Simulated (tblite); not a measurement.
Start geometry of `C=CO/C(=C/F)OC` from a force field or distance geometry (Å):
```
atom  x, y, z in Å
C1     3.0948   -0.5554   -0.8556
C2     1.7872   -0.5637   -0.5381
O3     1.1226    0.5765   -0.2076
C4    -0.2456    0.5449    0.1197
C5    -0.8055    1.7173    0.4269
F6    -2.0968    1.8927    0.7655
O7    -0.8874   -0.6825    0.1331
C8    -2.2602   -0.7193    0.4859
H9     3.6124   -1.4735   -1.1018
H10    3.6407    0.3756   -0.8745
H11    1.2115   -1.4829   -0.4989
H12   -0.2874    2.6628    0.4088
H13   -2.5990   -1.7656    0.4429
H14   -2.4214   -0.3742    1.5036
H15   -2.8703   -0.1448   -0.2318
```

What comes out of this run: tblite 0.8.0, GFN2-xTB geometry optimisation, gas phase?

```
atom  x, y, z in Å
C1     2.9978   -0.5572   -0.8321
C2     1.7154   -0.5733   -0.5108
O3     1.0617    0.5889   -0.1975
C4    -0.2539    0.5719    0.1342
C5    -0.7832    1.7658    0.4199
F6    -2.0764    1.9712    0.7734
O7    -0.8283   -0.6522    0.1239
C8    -2.1968   -0.7597    0.4610
H9     3.5097   -1.4671   -1.0782
H10    3.5576    0.3598   -0.8554
H11    1.1265   -1.4781   -0.4788
H12   -0.2008    2.6683    0.3874
H13   -2.4281   -1.8206    0.3857
H14   -2.3831   -0.4133    1.4793
H15   -2.8224   -0.1966   -0.2340
```

The energy falls by 4.0 kcal/mol over 40 L-BFGS steps, the largest force on an atom goes from 1.80 to 0.007 eV/Å, and the atoms move by 0.089 Å rms after alignment. The bond that changes most is O3–C4 (ether oxygen to vinylic carbon bearing oxygen), which shortens by 0.050 Å. Bonds longer at the end by more than 0.005 Å: 2 of 14; shorter: 7. Among the angles that change most is C5–C4–O7, from 125.6° to 129.9°. Rotational constants go from 4429, 1138, 910.5 to 4292, 1191, 938.0 MHz. The orientation of the end geometry is arbitrary; only internal coordinates are fixed.

Hardware: an Arm Neoverse V1 with one thread, no GPU, shared host. Cost: 0.21 s.

Its GFN2-xTB frequencies are all real (lowest 29 cm⁻¹). The numbers are those of one conformer. 3 starts were optimised and ended at 0.00, 0.48 and 1.31 kcal/mol (GFN2-xTB); the lowest of these is shown.

These are computed values.
